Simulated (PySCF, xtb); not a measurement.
tert-butanol (C₄H₁₀O), SMILES CC(C)(C)O.

Coordinates come from a B3LYP-D3(BJ)/def2-SVP optimisation. The values are those of a single conformer.

These are C-PCM-PBE0/def2-SVP (PySCF) values and carry that method's errors.

The values are the electrostatic part of the solvation free energy, E(continuum) − E(gas) at the gas-phase geometry, in a cavity of scaled van der Waals radii (PySCF's table); cavitation and dispersion terms are not included. In vacuum the orbital gap is 8.93 eV. The dipole moment in vacuum is 1.50 D.

```
solvent              ε  ΔG(elec) (kcal/mol)  dipole (D)  gap (eV)
---------------  -----  -------------------  ----------  --------
water            78.36                 -4.3        2.01      9.25
acetone          20.49                 -4.1        1.99      9.24
dichloromethane   8.93                 -3.8        1.94      9.22
```

For comparison, GFN2-xTB/ALPB(water) (xtb, at the GFN2-xTB geometry, all terms of that model) gives -3.7 kcal/mol.
